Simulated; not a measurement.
Gas-phase electronic energies from the program, PBE0-D4/def2-TZVP geometries. CBS: MP2 limit from def2 TZ/QZ plus the TZ coupled-cluster correction, frozen cores. This one scheme is used for every species. Functionals use def2-TZVPP. One conformer a species, not always the lowest.

Consider the hydrogenolysis of a B–F bond: `CSB(O)F` + H₂ → `CSBO` + H–F.

`CSB(O)F`:

```xyz
9

C     0.710   -1.308   -0.231
S    -0.384   -0.755    1.101
B    -0.760    0.921    0.566
O    -0.249    1.442   -0.575
F    -1.569    1.656    1.334
H     1.003   -2.329    0.009
H     0.190   -1.295   -1.187
H     1.597   -0.680   -0.286
H    -0.538    2.346   -0.730
```

H₂:

```xyz
2

H    -0.053    0.265   -0.257
H     0.053   -0.265    0.257
```

`CSBO`:

Z-matrix (Å, degrees):
```
C
S 1 1.810
H 1 1.089 2 110.2
H 1 1.089 2 109.3 3 120.3
H 1 1.089 2 109.3 3 -120.3
B 2 1.792 1 102.3 3 0.2
O 6 1.356 2 117.9 1 180.0
H 6 1.201 2 120.0 1 -0.0
H 7 0.959 6 113.0 2 -180.0
```

H–F:

Z-matrix (Å, degrees):
```
F
H 1 0.920
```

```csv
level,ΔE (kcal/mol)
B2PLYP,28.7
CCSD(T)/def2-TZVPP,28.1
HF/CBS(def2),29.3
CCSD/CBS(def2),27.3
```

Problem. What does CCSD(T)/CBS give? (Estimate.)

Solution. The program gave: +27.5 kcal/mol. The listed levels differ from it by 1.2, 0.6, 1.8, -0.2 kcal/mol.

Largest T1 diagnostic among the species: 0.013.

At CCSD(T), def2-SVP lies +4.5 kcal/mol from the extrapolated value and def2-TZVPP +0.6 kcal/mol. From BLYP to BHLYP (50 % exact exchange), in def2-TZVPP and without D4, ΔE moves by +0.7 kcal/mol. The D4 term adds +0.8 kcal/mol with B3LYP and +0.4 kcal/mol with PBE0; it sums over pairs of atoms, weighted by their polarisabilities, and B3LYP, whose exchange is more repulsive, gets the larger term.

B3LYP here is the variant with VWN-RPA as its local correlation; programs differ in this.

CCSD(T)/CBS has its own doubt, a few kJ/mol and more with outer-core shells, so smaller differences from it don't rank the levels.

Wall-clock times of runs on species here (2 to 9 atoms): CCSD(T)/def2-SVP single point (4 runs), 0.1 to 7 s each; PBE0-D4/def2-TZVPP single point (4 runs), 0.05 to 4.3 s each; PBE0-D4/def2-TZVP relaxation (4 runs), 0.15 to 72 s each; CCSD(T)/def2-TZVPP single point (4 runs), 0.1 s to 3.3 min each; PBE0-D4/def2-TZVP vibrational analysis (4 runs), 0.15 s to 3 min each. They ran on 2 threads of Arm Neoverse V1 or Arm Neoverse V2 (where recorded). Some hosts were shared, so the times are rough. The program was a development build.
